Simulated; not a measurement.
An input meant for ZrFCl3 (ZrCl3F) (charge 0, singlet).

Other settings, tried on ZrFCl3 (ZrCl₃F).

```yaml
crystal:
  periodic: [false, false, false]
  atoms:
    - {symbol: Zr, position_ang: [0.000522, -0.000630, 0.084237]}
    - {symbol: F, position_ang: [0.012219, -0.014926, 1.964656]}
    - {symbol: Cl, position_ang: [2.193056, 0.010953, -0.696636]}
    - {symbol: Cl, position_ang: [-1.107802, 1.905232, -0.661646]}
    - {symbol: Cl, position_ang: [-1.097994, -1.900619, -0.690610]}
basis:
  gaussian: {orbitals: def2-TZVP, fitting: {mean_field: cc-pVTZ-jkfit}}
hamiltonian: {xc: {name: wB97X-V}, pseudopotentials: {relativity: scalar}}
scf: {lower_state_search: off}
```

```sh
$ dft run in.yaml --threads 4 --pin off --events-out ev --progress --plain --max-ram 3916MiB
```

Output, abridged:

```
Functional definition: wB97X-V
Error: [file] the basis set cc-pVTZ-JKFIT has no functions for Zr
```

In the def2 sets Zr takes a core potential; there is no spin–orbit coupling.

Timing: the calculation behind this (5 atoms in its input) lasted 0.1 s of wall time on 4 threads of Arm Neoverse V2. The host was shared with other jobs. The program was a development build.
